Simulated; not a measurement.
Two isomers of C2H6OSi: A = `C[SiH]1CO1`, B = `C1C[SiH2]O1`.

Computed with an electronic-structure code on PBE0-D4/def2-TZVP structures; ΔE is electronic, products minus reactants. CCSD(T)/CBS is the MP2 limit (def2-TZVPP, def2-QZVPP) plus CCSD(T) − MP2 in def2-TZVPP, frozen cores. DFT in def2-TZVPP. B3LYP here is the variant with VWN-RPA as its local correlation; programs differ in this.

Question: Which is lower in electronic energy at CCSD(T)/CBS, and by how much? (An estimate is asked.)

Answer: The calculation gave: B, by 9.3 kcal/mol.

Question: Give E(B) − E(A) in kcal/mol with B3LYP-D4, HF/def2-TZVPP, ωB97M-V, BLYP-D4, CCSD(T)/def2-TZVPP, r2SCAN-D4, PBE0-D4. (An estimate is asked.)

Answer: the program gave: B3LYP-D4 -8.3, HF/def2-TZVPP -13.7, ωB97M-V -9.2, BLYP-D4 -6.3, CCSD(T)/def2-TZVPP -9.8, r2SCAN-D4 -6.9, PBE0-D4 -9.1. None reverses the order clearly.

Question: Does the order hold for the free energy at 298.15 K (harmonic terms from PBE0-D4)? (Estimate.)

Answer: the program gave: Yes: G(B) − G(A) = -8.4 kcal/mol.

Largest T1 diagnostic: 0.013.

Leaving LDA and LC-ωPBE aside and taking each functional with its dispersion term where it has one, the values, not all of them listed here, spread over 4.7 kcal/mol, from BHLYP-D4 to BLYP-D4. LDA lies −2.2 kcal/mol from PBE without D4. From r2SCAN to r2SCAN0 (25 % exact exchange), in def2-TZVPP and without D4, E(B) − E(A) moves by −2.1 kcal/mol.

Wall-clock times of runs on species here (10 atoms): BLYP-D4/def2-TZVPP single point (2 runs), 2.3 to 2.5 s each; B3LYP-D4/def2-TZVPP single point (2 runs), 4.6 to 5.5 s each; wB97M-V/def2-TZVPP single point (2 runs), 12 to 13 s each; PBE0-D4/def2-TZVP vibrational analysis (2 runs), 2.1 to 2.3 min each. They ran on 2 threads of Arm Neoverse V2. The hosts were shared, so the times are rough. The program was a development build.
